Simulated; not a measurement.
Species: Po+. Configuration: [Hg] 6p3. Calculated with a radial shooting solver on a logarithmic mesh with Libxc functionals: Dirac Kohn-Sham, PBEsol, spin-unpolarised, spherical densities, finite nucleus; open shells are shared between the two j in proportion to 2j + 1; Fermi nuclear charge, rms radius 5.5628 fm.

Radial electron density D(r) = 4 pi r^2 rho(r):

```
   r/bohr * D(r) (the largest magnitude, 159, reaches the edge; | marks zero)
0.0005988 | *
0.0006971 |  *
0.0008115 |   *
0.0009448 |    *
   0.0011 |     *
  0.00128 |      *
 0.001491 |        *
 0.001735 |          *
  0.00202 |            *
 0.002352 |              *
 0.002738 |                 *
 0.003187 |                     *
 0.003711 |                        *
  0.00432 |                            *
 0.005029 |                                *
 0.005854 |                                   *
  0.00687 |                                      *
 0.007998 |                                         *
 0.009311 |                                          *
  0.01084 |                                          *
  0.01262 |                                         *
  0.01469 |                                        *
   0.0171 |                                      *
  0.01991 |                                     *
  0.02318 |                                      *
  0.02698 |                                        *
  0.03141 |                                            *
  0.03657 |                                                 *
  0.04257 |                                                     *
  0.04956 |                                                      *
   0.0577 |                                                    *
  0.06717 |                                               *
  0.07819 |                                           *
  0.09103 |                                           *
    0.106 |                                               *
   0.1234 |                                                   *
   0.1436 |                                                  *
   0.1672 |                                            *
   0.1946 |                                   *
   0.2266 |                              *
   0.2638 |                              *
   0.3071 |                                  *
   0.3575 |                                  *
   0.4162 |                             *
   0.4845 |                     *
   0.5641 |              *
   0.6567 |          *
   0.7645 |         *
   0.8971 |        *
    1.044 |      *
    1.216 |    *
    1.415 |  *
    1.648 | *
    1.918 | *
    2.233 |*
      2.6 |*
    3.027 *
    3.523 *
    4.102 *
    4.775 *
    5.559 *
    6.472 *
    7.534 *
    8.771 *
```

D(r) has 4 maxima, at r = 0.0103, 0.0480, 0.133, 0.338 bohr, and minima at 0.0206, 0.0847, 0.242 bohr, inside which lie 2.04, 10.97, 30.15 electrons.

Run time: the run behind this needed 0.22 s (wall time) on one thread (processor not recorded).
